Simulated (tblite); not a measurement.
C2H12SSi3.
Numbering: `[SiH3:1][S:2][CH2:3][CH:4]([SiH3:5])[SiH3:6]` (hydrogens: H7, H8, H9 on Si1; H10, H11 on C3; H12 on C4; H13, H14, H15 on Si5; H16, H17, H18 on Si6)

The geometry is computed with GFN2-xTB (gas phase).

**Question.** Give the optimised bond lengths and angles.

**Answer.** 
```csv
bond,length (Å)
Si1–S2,2.138
S2–C3,1.833
C3–C4,1.514
"C4–Si5, C4–Si6",1.909
"Si1–H7, Si1–H8",1.456
Si1–H9,1.461
"C3–H10, C3–H11",1.091
C4–H12,1.097
Si5–H13 and 5 like bonds,1.463
```

Bonds in one row agree within 0.01 Å and their mean is given. A selection of angles:
```csv
angle,degrees
S2–Si1–H7,107.2
S2–Si1–H8,103.7
S2–Si1–H9,110.4
H7–Si1–H8,113.0
H7–Si1–H9,110.2
H8–Si1–H9,112.0
Si1–S2–C3,101.5
S2–C3–C4,114.4
S2–C3–H10,104.1
S2–C3–H11,106.5
C4–C3–H10,111.0
H10–C3–H11,108.4
C3–C4–Si5,109.2
C3–C4–Si6,111.7
C3–C4–H12,107.9
Si5–C4–Si6,113.4
Si5–C4–H12,107.0
C4–Si5–H13,109.0
H13–Si5–H14,109.0
H14–Si5–H15,110.6
C4–Si6–H16,108.5
C4–Si6–H17,111.5
H17–Si6–H18,108.5
```

Torsions: Si1–S2–C3–C4 65° (synclinal); S2–C3–C4–Si5 180° (antiperiplanar). The mirror-image conformer, all signs reversed, is as good.

Si1 (SiH3 silicon) is distorted tetrahedral (angles from 103.7° to 113.0°). Of the pairs four or more bonds apart, Si1···H12 is among the closest relative to their van der Waals radii: 2.95 Å, 89 % of the sum of Bondi's values. Si5 (SiH3 silicon) is tetrahedral (angles from 109.0° to 110.6°).

Point group: C1 (no symmetry element, even within 0.4 Å). Its GFN2-xTB frequencies are all real (lowest 42 cm⁻¹). One conformer, not necessarily the lowest.

Wall-clock times with 18 atoms in the input: GFN2-xTB harmonic vibrations run, 1.4 s; GFN2-xTB geometry optimisation, 2.4 s. They ran on one thread of Arm Neoverse N1. Each time covers all that its run computed. The hosts were shared with other jobs.
